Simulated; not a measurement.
Results of a calculation; reference values are marked as such.
All-electron atom: Cl6+ in [Ne] 3s1 (the NIST ground configuration). Code: a radial shooting solver on a logarithmic mesh with Libxc functionals. Model: scalar-relativistic Kohn-Sham, PBEsol, spin-polarised, spherical densities, point nucleus; open shells are filled with parallel spins first.

Unscreened Slater integrals over Kohn-Sham orbitals (cm^-1). They are taken over the spin-up orbitals. Empty in this configuration: 3p.

integral,value
"F0(3s,3s)",155590
"F0(3s,2p)",204550
"G1(3s,2p)",18582
"F0(3s,2s)",202020
"G0(3s,2s)",14772
"F0(3s,1s)",228290
"G0(3s,1s)",8193.0
"F0(3s,3p)",152380
"G1(3s,3p)",102310
"F0(2p,2p)",499900
"F2(2p,2p)",232440
"F0(2p,2s)",470150
"G1(2p,2s)",277400
"F0(2p,1s)",696010
"G1(2p,1s)",103640
"F0(2p,3p)",200320
"F2(2p,3p)",42466
"G0(2p,3p)",17901
"G2(2p,3p)",18363
"F0(2s,2s)",450500
"F0(2s,1s)",635250
"G0(2s,1s)",53838
"F0(2s,3p)",196850
"G1(2s,3p)",13845
"F0(1s,1s)",2268700
"F0(1s,3p)",225530
"G1(1s,3p)",15152
"F0(3p,3p)",149490
"F2(3p,3p)",76670

Timing: the calculation behind this needed 0.17 s of wall time on one thread of Intel Xeon Platinum 8259CL. The host was shared with other jobs.
